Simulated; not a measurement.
Consider the hydrogenolysis of the Si–Si bond: `NC(=S)[SiH2][SiH3]` + H₂ → `NC([SiH3])=S` + SiH₄.

Program: an electronic-structure code. Geometries: PBE0-D4/def2-TZVP. ΔE: electronic, gas phase. CCSD(T)/CBS is the MP2 limit (def2-TZVPP, def2-QZVPP) plus CCSD(T) − MP2 in def2-TZVPP, frozen cores. This one scheme is used for every species. Functionals use def2-TZVPP. B3LYP here is the variant with VWN-RPA as its local correlation; programs differ in this. One conformer a species, not always the lowest.

```csv
level,ΔE (kJ/mol),difference from CCSD(T)/CBS
revPBE-D4,3.8,16.1
ωB97X-V,-15.1,-2.8
PBE-QIDH,-13.5,-1.2
B3LYP,-26.9,-14.6
CAM-B3LYP,-29.3,-17.0
HF/def2-TZVPP,-47.6,-35.3
MP2/def2-TZVPP,-15.1,-2.8
CCSD(T)/def2-TZVPP,-16.6,-4.3
MP2/def2-QZVPP,-12.9,-0.6
HF/CBS(def2),-48.3,-36.0
CCSD(T)/CBS,-12.3,0
```

Largest T1 diagnostic among the species: 0.018.

The D4 term adds +13.4 kJ/mol with B3LYP and +7.6 kJ/mol with PBE0; it sums over pairs of atoms, weighted by their polarisabilities, and B3LYP, whose exchange is more repulsive, gets the larger term. From r2SCAN to r2SCAN0 (25 % exact exchange), in def2-TZVPP and without D4, ΔE moves by −3.9 kJ/mol.

CCSD(T)/CBS has its own doubt, a few kJ/mol and more with outer-core shells, so smaller differences from it don't rank the levels.

Wall times of runs on species here (2 to 12 atoms): revPBE-D4/def2-TZVPP single point (4 runs), 0.1 to 3.1 s each; PBE0-D4/def2-TZVP vibrational analysis (4 runs), 0.15 s to 3.4 min each. They ran on 2 to 4 threads of Arm Neoverse V1 (where recorded). Some hosts were shared, so the times are rough. The program was a development build.
